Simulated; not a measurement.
Vertical singlet–triplet gap (eV) of eight silicon and germanium compounds: PBE beside CAM-B3LYP, computed with an electronic-structure code for isolated molecules in the bases named; differences from unrounded values. The eight are the first of their class met in an unordered collection, after screening for sound electronic states; none was chosen by its value. Functionals give these values as differences of separate SCF runs (ΔSCF), EOM-CCSD as a root; each molecule has one DFT geometry for both levels.

| molecule | basis | CAM-B3LYP |
|---|---|---|
| H₇NSSi₂, SMILES N[SiH2]S[SiH3] | def2-SVPD | 5.85 |
| Si(F)(OH)(NH2)2 (FH₅N₂OSi), SMILES N[Si](N)(O)F | def2-SVPD | 6.65 |
| CH6O2Si2, SMILES O=C([SiH3])[SiH2]O | def2-SVPD | 2.01 |
| C₃H₉ClSi₂, SMILES [SiH2](Cl)/C([SiH3])=C\C | def2-SVPD | 3.91 |
| CH11NOSi3, SMILES N[SiH2]OC([SiH3])[SiH3] | def2-SVPD | 6.40 |
| Si(H)(F)(Cl)(OMe) (CH4ClFOSi), SMILES CO[SiH](Cl)F | def2-SVPD | 8.14 |
| Si(Cl)3(SiH3) (Cl3H3Si2), SMILES [Si](Cl)(Cl)([SiH3])Cl | def2-SVPD | 6.33 |
| Si(F)2(NCO)(OH) (CHF2NO2Si), SMILES F[Si](O)(N=C=O)F | def2-SVPD | 6.69 |

Question: Estimate the PBE values and say how PBE differs from CAM-B3LYP over the set. (An estimate is asked for; the answer gives what the named calculation found.)

Answer: 
```csv
molecule,PBE,difference
"H₇NSSi₂, SMILES N[SiH2]S[SiH3]",5.24,-0.61
"Si(F)(OH)(NH2)2 (FH₅N₂OSi), SMILES N[Si](N)(O)F",5.91,-0.74
"CH6O2Si2, SMILES O=C([SiH3])[SiH2]O",1.96,-0.05
"C₃H₉ClSi₂, SMILES [SiH2](Cl)/C([SiH3])=C\C",3.88,-0.03
"CH11NOSi3, SMILES N[SiH2]OC([SiH3])[SiH3]",5.53,-0.87
"Si(H)(F)(Cl)(OMe) (CH4ClFOSi), SMILES CO[SiH](Cl)F",7.22,-0.92
"Si(Cl)3(SiH3) (Cl3H3Si2), SMILES [Si](Cl)(Cl)([SiH3])Cl",5.65,-0.67
"Si(F)2(NCO)(OH) (CHF2NO2Si), SMILES F[Si](O)(N=C=O)F",6.53,-0.15
```
PBE lies below CAM-B3LYP in 8 and above it in 0 of the eight; the mean signed difference is -0.51 and the largest -0.92 eV.
